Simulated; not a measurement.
Q: Coulomb parameter of the 6d shell of the bohrium ion Bh+ in the model configuration [Rn] 5f14 6d5 7s1, as a second difference U = [E(n + 0.5) + E(n - 0.5) - 2 E(n)] / (0.5)^2 with all orbitals relaxed. "Bare": the charge of the atom changes with n. "Screened": the 7s shell takes up the change at fixed total charge, which measures U(6d,6d) + U(7s,7s) - 2 U(6d,7s). Method: Dirac Kohn-Sham, BLYP, spin-unpolarised, spherical densities, point nucleus; open shells are shared between the two j in proportion to 2j + 1; computed with a radial shooting solver on a logarithmic mesh with Libxc functionals. Estimate both.

A: U(bare) = 8.936 eV, U(screened by 7s) = 0.353 eV.

Cost: 5 timed runs behind this took 0.35 s of wall time each, on one thread (processor not recorded).
